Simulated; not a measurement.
Values are calculated unless marked as measured or tabulated.
Dispersion coefficients C6 (hartree bohr^6) between ground-configuration atoms and ions, from the Casimir-Polder integral (3/pi) of alpha_A(iw) alpha_B(iw). Code: a radial shooting solver on a logarithmic mesh with Libxc functionals. Model: scalar-relativistic Kohn-Sham, LB94 model potential, spin-polarised, spherical densities, finite nucleus; open shells are filled with parallel spins first (spin-orbit coupling, left out, can overturn this in heavy ions); Fermi nuclear charge, rms radius of each element as measured or else 0.836 A^(1/3) + 0.57 fm. Response by self-consistent Sternheimer equations with the Hartree and adiabatic LDA kernel, the relativistic mass of each level held fixed and spin-orbit coupling left out. For heavy and open-shell atoms this level of theory can miss by tens of per cent.

| C6 | Co2+ | Se+ | Ga+ | Al | Kr | Fr |
|---|---|---|---|---|---|---|
| Co2+ | 9.197 |  |  |  |  |  |
| Se+ | 26.11 | 85.46 |  |  |  |  |
| Ga+ | 22.47 | 75.17 | 67.11 |  |  |  |
| Al | 47.57 | 179.5 | 167.3 | 480.0 |  |  |
| Kr | 32.41 | 105.4 | 92.44 | 219.1 | 130.0 |  |
| Fr | 101.7 | 380.1 | 358.8 | 1084 | 463.9 | 2651 |

Static polarisabilities (bohr^3): Co2+ ([Ar] 3d7) 3.219, Se+ ([Ar] 3d10 4s2 4p3) 14.01, Ga+ ([Ar] 3d10 4s2) 14.39, Al ([Ne] 3s2 3p1) 57.23, Kr ([Kr]) 16.93, Fr ([Rn] 7s1) 190.0. The combination rule 2 Ca Cb / ((alpha_b/alpha_a) Ca + (alpha_a/alpha_b) Cb) gives 26.35 for Co2+-Se+, against 26.11 from the integral.

Time and hardware: 6 timed runs behind this took 0.55 to 4.4 s of wall time each (median 1 s), on one thread (processor not recorded).
